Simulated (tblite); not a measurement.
Species: C5H7PS2.
Geometry (GFN2-xTB, Å), atoms numbered from 1 in this order:
```
atom  x, y, z in Å
C1    -3.0746    0.5007    0.1573
S2    -2.4227   -1.1495    0.5358
C3    -0.6898   -0.8620    0.3815
C4     0.1804   -1.8834    0.5875
S5     1.8486   -1.5294    0.4205
C6     1.6206    0.1379    0.0267
C7     2.8293    0.9727   -0.2355
P8     0.0143    0.7272   -0.0382
H9    -2.6989    1.2155    0.8850
H10   -4.1552    0.4257    0.2269
H11   -2.7790    0.7865   -0.8491
H12   -0.0947   -2.8898    0.8444
H13    3.4067    0.5656   -1.0660
H14    2.5313    1.9903   -0.4811
H15    3.4792    1.0000    0.6400
```

Calculated harmonic vibrations of the isolated species, GFN2-xTB (tblite), most abundant isotopes, no scaling. Errors from tens to a few hundred cm⁻¹ against measured bands are possible. One conformer, not necessarily the lowest.

Harmonic wavenumbers (cm⁻¹): 39.5, 97.5, 121.8, 154.4, 182.5, 230.4, 252.4, 302.5, 354.4, 360.8, 429.2, 455.8, 620.8, 641.7, 726.8, 730.7, 853.7, 881.7, 923.6, 941.7, 964.2, 1020.6, 1109.4, 1162.8, 1241.7, 1312.5, 1399.1, 1433.1, 1438.3, 1453.5, 1464.1, 1473.8, 2985.2, 3001.1, 3013.4, 3016.8, 3027.1, 3056.1, 3130.5.

A = 2596, B = 824.8, C = 630.9 MHz; mass 161.973 u (most abundant isotopes); point group Cs, symmetry number 1.

What is the zero-point energy?

½Σν̃ = 23003 cm⁻¹ = 275.17 kJ/mol.

What is S at 298.15 K and 1 bar for an ideal gas of classical rigid rotors and harmonic oscillators?

Translation 172.30, rotation 124.91, vibration 117.32: S = 414.5 J/(mol K).

And Cp and H(298.15 K) − H(0)?

Cp = 151.90 J/(mol K), of which vibrations give 118.64 (their classical limit is 39 R = 324.3); H(298.15 K) − H(0) = 28.47 kJ/mol without the zero-point energy, 18.55 from vibrations.

What must be added to the electronic energy to get the Gibbs energy at 298.15 K and 1 bar?

ZPE + [H(298.15 K) − H(0)] − T·S = 275.17 + 28.47 − 123.59 = 180.05 kJ/mol.

Blend soft modes into free rotors: weight 1/[1 + (100 cm⁻¹/ν̃)⁴] for the oscillator and the rest for a rotor with moment μB/(μ + B), μ = h/(8π²ν), B = 10⁻⁴⁴ kg m². What vibrational entropy results?

109.22 J/(mol K) in place of 117.32, which changes −T·S at 298.15 K by +2.41 kJ/mol.

Hindered rotation and anharmonicity are outside this model. Other conformers, if any are populated, would add a mixing term that is left out.
